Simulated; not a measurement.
# Two structures, one formula

Two relaxed structures of C2H4FSi (charge +1), closed shell (PBE0-D4/def2-TZVP; forces vanish, vibrations not checked).

A:

```
8
angstrom
C -0.1108 0.8690 -0.3263
C 0.3874 -0.3169 0.3516
F 1.6629 -0.4771 0.3047
Si -0.6728 -1.5724 1.2901
H 0.2484 1.7432 0.2408
H 0.3318 0.9430 -1.3268
H -1.2002 0.9032 -0.3756
H -0.6467 -2.0920 -0.1586
```

B:

| atom | x (Å) | y (Å) | z (Å) |
| --- | --- | --- | --- |
| C1 | -0.0814 | -0.9539 | 0.1871 |
| C2 | 0.9183 | -0.7981 | 0.8945 |
| F3 | 1.9001 | -0.5109 | 1.5627 |
| Si4 | -0.4819 | 0.9030 | -0.4759 |
| H5 | 0.5664 | 1.7460 | 0.1315 |
| H6 | -0.3592 | 0.7128 | -1.9320 |
| H7 | -1.8360 | 1.1083 | 0.0679 |
| H8 | -0.7287 | -1.7611 | -0.1313 |

Computed with an electronic-structure code (basis: def2-TZVPP); correlated methods freeze the cores. B3LYP uses VWN-RPA correlation.

Task: Which structure is lower at CCSD(T), and by how much? (To be estimated.)

Result: Computed: A, by 7.78 kcal/mol (electronic energy, against the other). By their contacts, A is C₂H₄FSi ([CH3][C]([F])[SiH]), total charge +1 and B is C₂H₄FSi ([F][C][CH][SiH3]), total charge +1.

All methods give the same order:

```tsv
method	E(B) − E(A) (kcal/mol)
PBE-D4	11.51
r2SCAN-D4	8.49
PBE0-D4	11.03
B3LYP-D4	11.00
wB97M-V	11.60
HF	8.59
MP2	3.22
CCSD	8.83
CCSD(T)	7.78
```

No T1 diagnostic of these runs exceeds 0.020. The restricted Hartree–Fock reference is unstable towards an unrestricted one at one or more of these structures.

Labels in which every atom is bracketed show which atoms are joined, not bond orders.

For scale, one of the runs: CCSD(T)/def2-TZVPP, 191 basis functions, launched by `dft run in.yaml --threads 2 --pin off --events-out ev --progress --plain --max-ram 4352MiB`. Hardware: 2 CPU threads of an Intel Xeon Platinum 8488C, shared host. Wall time 36 s; peak host memory 2.1 GiB.
